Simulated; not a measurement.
Values are calculated unless marked as measured or tabulated.
Cs+, configuration [Kr] 4d9.5 5s2 5p6 6p0.5 (fractional occupations, a model configuration).

Code: a radial shooting solver on a logarithmic mesh with Libxc functionals. Model: scalar-relativistic Kohn-Sham, SCAN, spin-unpolarised, spherical densities, finite nucleus; meta-GGA in the generalised Kohn-Sham scheme; Fermi nuclear charge, rms radius 4.8041 fm.

Energy parts (eV):
part                      energy
total                 -211881.87
kinetic                223241.70
electron-nucleus      -512032.58
Hartree                 82149.09
exchange-correlation    -5240.08

Orbitals (lengths in bohr, moments of r in powers of bohr; r(max) is where P^2 peaks; r(90%) holds 90 % of the orbital's charge):
orbital,occ.,eigenvalue (eV),<r^2>,r(max),r(90%),<r^4>
1s,2,-35872.19,0.0009253,0.01678,0.0470,2.249e-06
2s,2,-5657.775,0.01482,0.09478,0.173,0.0003776
2p,6,-5072.866,0.01177,0.07621,0.160,0.0002748
3s,2,-1194.955,0.1017,0.2720,0.438,0.01571
3p,6,-1005.194,0.1020,0.2663,0.445,0.01652
3d,10,-727.5768,0.08837,0.2207,0.428,0.01418
4s,2,-238.3062,0.5420,0.6422,0.996,0.4286
4p,6,-177.0892,0.6173,0.6719,1.07,0.5735
4d,9.5,-87.7416,0.8016,0.7177,1.25,1.068
5s,2,-36.8056,3.285,1.529,2.47,15.99
5p,6,-22.4547,4.497,1.735,2.91,31.17
6p,0.5,-4.4727,41.92,5.525,8.76,2516

The highest occupied level is 6p at -4.473 eV. The density falls to 0.001 e/bohr^3 at r = 4.05 bohr. The electron density at the nucleus is 3.064e+05 e/bohr^3 (large components only). Summed over all electrons, <r^2> = 68.72 bohr^2, which gives a Langevin (diamagnetic) susceptibility term of -54.4 x 10^-6 cm^3/mol.

Time and hardware: the calculation behind this needed 0.15 s on one thread (processor not recorded).
